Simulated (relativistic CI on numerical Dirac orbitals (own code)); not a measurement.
**Calculated levels, No35+**

Computed by Dirac-Coulomb-Breit CI, orbitals from a KLI potential per configuration, a model potential for QED, unscaled Slater integrals (own radial code, finite nucleus).

Configuration list (outside the closed core [Kr] 4d10): 4f14 5s2 5p5, 4f14 5s 5p6, 4f14 5s2 5p4 5d, 4f14 5s2 5p4 5f, 4f14 5s 5p5 5d, 4f14 5s2 5p4 5g, 4f14 5s 5p5 5f, 4f13 5s2 5p6, 4f14 5p6 5d, 4f14 5s2 5p4 6s, 4f14 5s2 5p3 5d 5f, 4f14 5s 5p4 5d2, 4f14 5s 5p5 5g. Double excitations out of closed p, d and f shells are left out; levels of such configurations are missing from the list, as are those of other unlisted configurations, and high levels can miss mixing partners.

The lowest level is 4f14 5s2 5p5 2P°_3/2, with 100 % of that term; Hund's rules for 4f14 5s2 5p5 give 2P° with J = 3/2, in agreement.

```
No.       Configuration  Term     J   E (eV)    %  Lifetime (s)      jj configuration (%)
  1        4f14 5s2 5p5   2P°   3/2    0.000  100                           5p3/2^3 (100)
  2     4f14 5s2 5p4 5d    4D   3/2  129.030   34      2.08e-10        5p3/2^2 5d3/2 (99)
  3     4f14 5s2 5p4 5d    4D   5/2  131.272   38      1.62e-10        5p3/2^2 5d3/2 (96)
  4     4f14 5s2 5p4 5d    4P   1/2  131.519   49      2.05e-11        5p3/2^2 5d3/2 (97)
  5     4f14 5s2 5p4 5d    2F   7/2  132.859   35      8.46e-03        5p3/2^2 5d3/2 (99)
  6        4f14 5s2 5p5   2P°   1/2  136.534  100      3.52e-08       5p1/2 5p3/2^4 (100)
  7     4f14 5s2 5p4 5d    2D   3/2  139.724   65      3.22e-10        5p3/2^2 5d3/2 (98)
  8     4f14 5s2 5p4 5d    2F   7/2  153.409   49      1.33e-05        5p3/2^2 5d5/2 (99)
  9     4f14 5s2 5p4 5d    4F   9/2  154.309   68      1.71e-05       5p3/2^2 5d5/2 (100)
 10     4f14 5s2 5p4 5d    2P   1/2  157.065   56      5.27e-12        5p3/2^2 5d5/2 (96)
 11     4f14 5s2 5p4 5d    2D   5/2  164.266   54      2.28e-10        5p3/2^2 5d5/2 (99)
 12     4f14 5s2 5p4 5d    2P   3/2  168.975   40      1.16e-12        5p3/2^2 5d5/2 (96)
 13     4f14 5s2 5p4 5d    2D   5/2  172.129   57      8.26e-13        5p3/2^2 5d5/2 (94)
 14         4f14 5s 5p6    2S   1/2  228.969   88      7.13e-13                   5s (88)
 15     4f14 5s2 5p4 5d    4D   1/2  261.833   81      3.55e-11  5p1/2 5p3/2^3 5d3/2 (98)
 16     4f14 5s2 5p4 5d    4D   3/2  265.528   33      1.25e-10  5p1/2 5p3/2^3 5d3/2 (96)
 17     4f14 5s2 5p4 5d    4F   5/2  268.309   49      1.25e-11  5p1/2 5p3/2^3 5d3/2 (99)
 18     4f14 5s2 5p4 5d    2G   7/2  269.285   59      6.07e-08  5p1/2 5p3/2^3 5d3/2 (99)
 19     4f14 5s2 5p4 5d    2D   5/2  281.192   49      2.59e-13  5p1/2 5p3/2^3 5d3/2 (97)
 20     4f14 5s2 5p4 5d    2S   1/2  281.405   36      1.95e-13  5p1/2 5p3/2^3 5d3/2 (90)
 21     4f14 5s2 5p4 5d    2P   3/2  281.502   45      2.72e-13  5p1/2 5p3/2^3 5d3/2 (95)
 22     4f14 5s2 5p4 5d    4D   7/2  287.891   45      3.88e-08  5p1/2 5p3/2^3 5d5/2 (99)
 23     4f14 5s2 5p4 5d    2P   3/2  290.656   50      3.45e-11  5p1/2 5p3/2^3 5d5/2 (99)
 24     4f14 5s2 5p4 5d    2F   5/2  292.089   47      2.31e-08  5p1/2 5p3/2^3 5d5/2 (99)
 25     4f14 5s2 5p4 5d    2G   9/2  292.506   68      6.04e-08  5p1/2 5p3/2^3 5d5/2 (99)
 26     4f14 5s2 5p4 5d    2D   5/2  294.387   53      7.75e-11  5p1/2 5p3/2^3 5d5/2 (99)
 27     4f14 5s2 5p4 5d    2F   7/2  297.325   74      5.48e-08  5p1/2 5p3/2^3 5d5/2 (99)
 28     4f14 5s2 5p4 5d    2D   3/2  310.280   66      6.81e-13  5p1/2 5p3/2^3 5d5/2 (93)
 29     4f14 5s2 5p4 5d    2P   1/2  314.089   68      4.91e-13  5p1/2 5p3/2^3 5d5/2 (93)
 30     4f14 5s2 5p4 5f   4F°   5/2  325.385   38      1.61e-12        5p3/2^2 5f5/2 (93)
 31     4f14 5s2 5p4 5f   2D°   3/2  326.668   39      1.54e-12        5p3/2^2 5f5/2 (91)
 32     4f14 5s2 5p4 5f   4F°   7/2  327.897   44      1.34e-12        5p3/2^2 5f5/2 (78)
 33     4f14 5s2 5p4 5f   4D°   1/2  329.331   64      1.43e-12        5p3/2^2 5f5/2 (95)
 34     4f14 5s2 5p4 5f   4G°   9/2  330.921   34      9.36e-13        5p3/2^2 5f5/2 (90)
 35     4f14 5s2 5p4 5f   2G°   9/2  334.085   55      1.25e-12        5p3/2^2 5f7/2 (89)
 36     4f14 5s2 5p4 5f   4G°  11/2  335.494   68      1.09e-12       5p3/2^2 5f7/2 (100)
 37     4f14 5s2 5p4 5f   2F°   5/2  335.923   51      1.25e-12        5p3/2^2 5f5/2 (67)
 38     4f14 5s2 5p4 5f   2D°   3/2  337.769   43      1.52e-12        5p3/2^2 5f7/2 (94)
 39     4f14 5s2 5p4 5f   2F°   7/2  341.866   54      1.26e-12        5p3/2^2 5f7/2 (81)
 40     4f14 5s2 5p4 5f   2D°   5/2  343.739   41      1.17e-12        5p3/2^2 5f7/2 (67)
 41     4f14 5s2 5p4 5f   2F°   7/2  344.789   63      1.24e-12        5p3/2^2 5f7/2 (96)
 42      4f14 5s 5p5 5d   4P°   1/2  357.718   91      8.85e-13     5s 5p3/2^3 5d3/2 (98)
 43      4f14 5s 5p5 5d   4P°   3/2  362.127   60      7.67e-13     5s 5p3/2^3 5d3/2 (92)
 44      4f14 5s 5p5 5d   4D°   5/2  366.133   43      6.03e-13     5s 5p3/2^3 5d3/2 (92)
 45      4f14 5s 5p5 5d   4F°   7/2  366.604   45      6.49e-13     5s 5p3/2^3 5d3/2 (93)
 46      4f14 5s 5p5 5d   2P°   1/2  376.273   69      2.94e-13     5s 5p3/2^3 5d3/2 (94)
 47      4f14 5s 5p5 5d   2D°   3/2  377.297   47      2.98e-13     5s 5p3/2^3 5d3/2 (91)
 48      4f14 5s 5p5 5d   2F°   5/2  377.434   57      2.99e-13     5s 5p3/2^3 5d3/2 (92)
 49      4f14 5s 5p5 5d   4F°   9/2  383.546   97      7.04e-13     5s 5p3/2^3 5d5/2 (97)
 50     4f14 5s2 5p4 6s    4P   5/2  383.758   69      1.64e-12          5p3/2^2 6s (100)
 51     4f14 5s2 5p4 6s    2P   3/2  385.982   56      2.60e-13          5p3/2^2 6s (100)
 52      4f14 5s 5p5 5d   2D°   5/2  388.249   54      7.55e-13     5s 5p3/2^3 5d5/2 (94)
 53      4f14 5s 5p5 5d   4D°   7/2  390.226   58      7.66e-13     5s 5p3/2^3 5d5/2 (97)
 54     4f14 5s2 5p4 6s    2S   1/2  391.812   64      5.02e-13          5p3/2^2 6s (100)
 55      4f14 5s 5p5 5d   2D°   3/2  395.022   52      5.21e-13     5s 5p3/2^3 5d5/2 (95)
 56      4f14 5s 5p5 5d   2F°   7/2  399.427   71      3.37e-13     5s 5p3/2^3 5d5/2 (97)
 57      4f14 5s 5p5 5d   2D°   5/2  402.731   55      3.57e-13     5s 5p3/2^3 5d5/2 (98)
 58      4f14 5s 5p5 5d   2P°   1/2  407.840   68      3.99e-13     5s 5p3/2^3 5d5/2 (94)
 59      4f14 5s 5p5 5d   2P°   3/2  412.429   55      2.64e-13     5s 5p3/2^3 5d5/2 (90)
 60     4f14 5s2 5p4 5d    2D   3/2  415.883   51      3.37e-13        5p3/2^4 5d3/2 (97)
 61     4f14 5s2 5p4 5d    2D   5/2  432.169   40      1.24e-09        5p3/2^4 5d5/2 (99)
 62        4f13 5s2 5p6   2F°   7/2  452.702  100      5.09e-10             4f7/2^7 (100)
 63  4f14 5s2 5p3 5d 5f    4I   9/2  454.664   31                  5p3/2 5d3/2 5f5/2 (97)
 64  4f14 5s2 5p3 5d 5f    4H   7/2  455.721   29                  5p3/2 5d3/2 5f5/2 (95)
 65  4f14 5s2 5p3 5d 5f    4G   5/2  458.788   49                  5p3/2 5d3/2 5f5/2 (98)
 66  4f14 5s2 5p3 5d 5f    4F   3/2  459.117   26                  5p3/2 5d3/2 5f5/2 (93)
 67     4f14 5s2 5p4 5f   4F°   3/2  459.180   70      1.66e-12  5p1/2 5p3/2^3 5f5/2 (92)
 68  4f14 5s2 5p3 5d 5f    4I  11/2  459.341   21                  5p3/2 5d3/2 5f5/2 (86)
 69  4f14 5s2 5p3 5d 5f    4D   1/2  459.351   43                  5p3/2 5d3/2 5f5/2 (95)
 70  4f14 5s2 5p3 5d 5f    4F   5/2  459.616   20                  5p3/2 5d3/2 5f5/2 (90)
```

Energies count from the lowest computed level; ° marks odd parity; lifetimes are radiative, by E1, M1, E2, M2, E3 decay to levels of this space only; some are left blank where a channel outside the calculation adds to the decay or the decay crosses a small, uncertain gap. Filled j subshells are mostly left out of the jj labels.

The mean weight of the leading LS term, summed over parents, in these 70 levels is 55 %, and that of the leading jj configuration (from the same eigenvectors) 94 %, so jj coupling describes them better and the LS labels are nominal.

At this charge energies of transitions that change n are usually good to better than 1 %, and those within a shell (Δn = 0) to a few per cent.

LS names give the leading component of a level, which can be under half, so a name can repeat, a term be missing and a line seem to break the LS rules.

Time and hardware: the run behind this took 0.89 s of wall time on one thread of Intel Xeon 6975P-C (Granite Rapids). The host was shared, so the time is rough.
